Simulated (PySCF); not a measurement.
Geometry:
```json
{"atom": "Hf1", "x (Å)": "0.002", "y (Å)": "0.003", "z (Å)": "-0.433"}
{"atom": "C2", "x (Å)": "0.670", "y (Å)": "-1.009", "z (Å)": "1.793"}
{"atom": "C3", "x (Å)": "-0.746", "y (Å)": "-0.992", "z (Å)": "1.777"}
{"atom": "C4", "x (Å)": "-1.162", "y (Å)": "0.362", "z (Å)": "1.790"}
{"atom": "C5", "x (Å)": "-0.006", "y (Å)": "1.177", "z (Å)": "1.815"}
{"atom": "C6", "x (Å)": "1.129", "y (Å)": "0.329", "z (Å)": "1.816"}
{"atom": "H7", "x (Å)": "1.298", "y (Å)": "-1.900", "z (Å)": "1.773"}
{"atom": "H8", "x (Å)": "-1.398", "y (Å)": "-1.865", "z (Å)": "1.760"}
{"atom": "H9", "x (Å)": "-2.192", "y (Å)": "0.716", "z (Å)": "1.770"}
{"atom": "H10", "x (Å)": "0.006", "y (Å)": "2.267", "z (Å)": "1.822"}
{"atom": "H11", "x (Å)": "2.170", "y (Å)": "0.648", "z (Å)": "1.831"}
{"atom": "C12", "x (Å)": "2.055", "y (Å)": "0.021", "z (Å)": "-1.293"}
{"atom": "H13", "x (Å)": "2.604", "y (Å)": "0.960", "z (Å)": "-1.094"}
{"atom": "H14", "x (Å)": "1.951", "y (Å)": "-0.062", "z (Å)": "-2.393"}
{"atom": "H15", "x (Å)": "2.704", "y (Å)": "-0.811", "z (Å)": "-0.966"}
{"atom": "C16", "x (Å)": "-1.013", "y (Å)": "1.781", "z (Å)": "-1.307"}
{"atom": "H17", "x (Å)": "-2.076", "y (Å)": "1.877", "z (Å)": "-1.024"}
{"atom": "H18", "x (Å)": "-0.978", "y (Å)": "1.679", "z (Å)": "-2.410"}
{"atom": "H19", "x (Å)": "-0.523", "y (Å)": "2.739", "z (Å)": "-1.058"}
{"atom": "C20", "x (Å)": "-1.021", "y (Å)": "-1.751", "z (Å)": "-1.348"}
{"atom": "H21", "x (Å)": "-2.092", "y (Å)": "-1.823", "z (Å)": "-1.088"}
{"atom": "H22", "x (Å)": "-0.561", "y (Å)": "-2.726", "z (Å)": "-1.106"}
{"atom": "H23", "x (Å)": "-0.965", "y (Å)": "-1.628", "z (Å)": "-2.448"}
```

- NMR shieldings at PBE0/pcSseg-1 (def2-TZVP on Hf)/GIAO
- geometry: PBE0-D3(BJ)/def2-SVP
- code: PySCF
- one computed conformer, equivalent nuclei averaged, scalar relativity only through the core potential, no solvent

δ = σ(ref) − σ, references computed at the same level: TMS for $^{13}$C (σ = 184.41 ppm), $^{1}$H (σ = 31.27 ppm).

| atoms | nucleus | count | δ (ppm) |
| --- | --- | --- | --- |
| H7/H8/H9/H10/H11 | $^{1}$H | 5 | ? |
| C2/C3/C4/C5/C6 | $^{13}$C | 5 | ? |
| C12/C16/C20 | $^{13}$C | 3 | 29.0 |
| H13/H14/H15/H17/H18/H19/H21/H22/H23 | $^{1}$H | 9 | 0.13 |

Q: Estimate the values marked ?.

A: 
- C2/C3/C4/C5/C6: 114.8 ppm, carbon bonded to 2 C, Hf, H
- H7/H8/H9/H10/H11: 6.33 ppm, hydrogen on a carbon bonded to 2 C, Hf

Hf is described by an effective core potential, so it has no shielding of its own here; spin–orbit effects on the atoms bonded to it, which can be large, are absent, and the values of these neighbours are rough. Shifts are as computed, not scaled to solution data. Of 1211 compounds with measured shifts, 218 miss one by over three times the rms of a fit or turn the order of signals round; such compounds aren't used in these exercises.

Cost: the PBE0/pcSseg-1 Hf:def2-TZVP NMR shielding run behind this (23 atoms in its input) needed 75 s on one thread of Arm Neoverse V1, with a peak memory of 1.4 GiB. The host was shared, so the time is rough.
